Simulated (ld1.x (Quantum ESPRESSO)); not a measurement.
**PBE PAW dataset for polonium, scalar-relativistic all-electron reference.**

```
Element                 : polonium (Po)
Generator               : ld1.x (Quantum ESPRESSO) 7.5
Type                    : PAW
Functional              : PBE
Relativity              : scalar-relativistic
Frozen core             : [Xe] 4f14
Valence charge          : 16
Reference configuration : 5d10 6s2 6p3.5 (charge +0.5)
Partial waves           : 6s (bound): rcut 1.90, rcutus 2.00 bohr; 6s channel at 0.45 Ry: rcut 1.90, rcutus 2.00 bohr; 6p (bound): rcut 2.25, rcutus 2.50 bohr; 6p channel at 0.25 Ry: rcut 2.25, rcutus 2.50 bohr; 5d (bound): rcut 1.25, rcutus 1.35 bohr; 5d channel at -1.6 Ry: rcut 1.25, rcutus 1.35 bohr
Local potential         : all-electron potential smoothed inside 1.75 bohr (lloc = -1)
Core correction         : Bessel-smoothed model core inside 1.40 bohr
Augmentation charge     : PSQ, inside the norm-conserving radii
```

All-electron outer shells of the reference configuration (PBE, scalar-relativistic, ld1.x):

```csv
shell,level (eV),outermost node (bohr),outermost maximum (bohr)
5s,-176.03,0.43,0.76
5p,-110.30,0.47,0.83
5d,-37.33,0.50,0.99
6s,-20.81,0.96,1.79
6p,-9.17,1.11,2.27
```

What the tests gave:

```
Cutoffs needed                            : 80 Ry and 140 Ry (the cutoffs (Ry, on a coarse ladder) from which the occupation-weighted sum of valence levels, in a spherical-Bessel basis at the reference potential, stays within 10 and 1 mRy of its value at 400 Ry)
Ghost test                                : ghost state, extra bound levels that the all-electron valence spectrum of the same l lacks: s at -18.9 eV; a true bound ghost makes a file unfit for plane-wave use (spherical-Bessel basis up to 400 Ry, 20 bohr box)
Configuration tests                       : test run stopped at test 7 of 7 (negative rho)
Lowest eigenvalue of the overlap operator : 0.34 (s channel)
Density cutoff estimated by the generator : 273 Ry
```

Generation and tests took about 3.5 s on one core of a shared server CPU.
